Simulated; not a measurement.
Np LI, configuration [Kr] 4d7.

All-electron calculation, scalar-relativistic Kohn-Sham, LDA (Slater exchange, VWN5 correlation), spin-unpolarised, spherical densities, finite nucleus; Fermi nuclear charge, rms radius 5.7436 fm. Program: a radial shooting solver on a logarithmic mesh with Libxc functionals.

Energy parts (eV):
| part | energy |
|---|---|
| total | -734047.33 |
| kinetic | 874007.96 |
| electron-nucleus | -1750393.77 |
| Hartree | 152221.83 |
| exchange-correlation | -9883.34 |

Orbitals (lengths in bohr, moments of r in powers of bohr; <r^-3> diverges for s and p1/2):
orbital  occ.  eigenvalue (eV)      <r^2>       <r^4>  <r^-3>
1s          2        -121427.0  0.0002543   1.854e-07       -
2s          2        -24824.22   0.003791  0.00002522       -
2p          6        -20997.41   0.003404  0.00002313   49710
3s          2        -8094.054    0.02388   0.0008548       -
3p          6        -7027.656    0.02551    0.001008   12390
3d         10        -6132.550    0.02109   0.0007621    1365
4s          2        -3625.720    0.09704     0.01312       -
4p          6        -3241.198     0.1081     0.01648    4042
4d          7        -2887.982     0.1086     0.01721   436.9
5s          0        -2036.989     0.2894      0.1121       -
5p          0        -1865.783     0.3226      0.1401    1734

The highest occupied level is 4d at -2888.0 eV. For comparison, the ionisation energy in NIST's Atomic Spectra Database is 2894 eV (theoretical). In exact Kohn-Sham theory the highest level is minus the ionisation energy; the functional's error, spin-orbit coupling or QED terms that a run lacks, the filling of open shells and the uncertainty of a tabulated value can all part the two. The electron density at the nucleus is 7.43e+06 e/bohr^3 (large components only). The density falls to 0.001 e/bohr^3 at r = 0.87 bohr. Summed over all electrons, <r^2> = 2.043 bohr^2, which gives a Langevin (diamagnetic) susceptibility term of -1.62 x 10^-6 cm^3/mol.

Beside tabulated values, note that spin-unpolarised runs miss the spin-polarisation part of the exchange energy of open shells, and scalar-relativistic runs lack spin-orbit coupling.

Cost: the calculation behind this took 0.08 s on one thread (processor not recorded).
